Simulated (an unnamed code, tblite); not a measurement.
Series W(N)X3: gap (eV) at several levels, gas phase, relaxed structures; the unnamed code, xTB through tblite. Core potentials for W in the def2 sets, no spin–orbit coupling. Names give formal oxidation states. A dash marks a value that wasn't run or was left out as unsound. The structures are stationary points that may keep the symmetry of their start. Remarks come from the PBE and PBE0 runs and from stability tests at other levels; not every state was tested.

| species | state | geometry | GFN1-xTB | GFN2-xTB | LDA (SPW92)/def2-TZVP | PBE-D4/def2-SVP | PBE0-D4/def2-SVP | PBE0-D4/def2-TZVP | remarks |
| --- | --- | --- | --- | --- | --- | --- | --- | --- | --- |
| WNCl3 | singlet | PBE0-D4/def2-SVP | 3.24 | 0.90 | – | 3.50 | 5.60 | 5.53 | restricted SCF unstable in HF |
| WNF3 | singlet | PBE0-D4/def2-SVP | 3.90 | 1.11 | 4.31 | 4.51 | 7.01 | 6.95 | restricted SCF unstable in HF |
| WN(NH2)3 (WN4H6) | singlet | PBE0-D4/def2-SVP | 4.13 | 2.13 | 4.69 | 4.73 | 6.94 | 6.89 | – |
| WN(NMe2)3 (C6H18N4W) | singlet | PBE-D4/def2-SVP | 3.39 | 1.96 | 3.69 | 3.79 | 5.76 | 5.73 | restricted SCF unstable in HF |

**Question.** Estimate the rows for WN(OH)3 (WNO3H3) (singlet, r2SCAN-D4/def2-SVP geometry).

**Answer.** 
```
         species    state            geometry  GFN1-xTB  GFN2-xTB  LDA (SPW92)/def2-TZVP  PBE-D4/def2-SVP  PBE0-D4/def2-SVP  PBE0-D4/def2-TZVP                        remarks
WN(OH)3 (WNO3H3)  singlet  r2SCAN-D4/def2-SVP      4.32      1.69                   4.89             5.05              7.45               7.38  restricted SCF unstable in HF
```

Over the 4 species that have every level, the mean is 3.93 at GFN1-xTB, 1.72 at GFN2-xTB, 4.40 at LDA (SPW92)/def2-TZVP, 4.52 at PBE-D4/def2-SVP, 6.79 at PBE0-D4/def2-SVP, 6.74 at PBE0-D4/def2-TZVP. Orbital gaps grow with the share of exact exchange and aren't one observable across functionals.

Run times: PBE-D4/def2-SVP relaxation in the unnamed code (29 atoms), 52 s on one NVIDIA H100 GPU, with 2 threads. Each time covers all that its run computed. The hosts and some GPUs were shared with other jobs. The unnamed code was a development build.
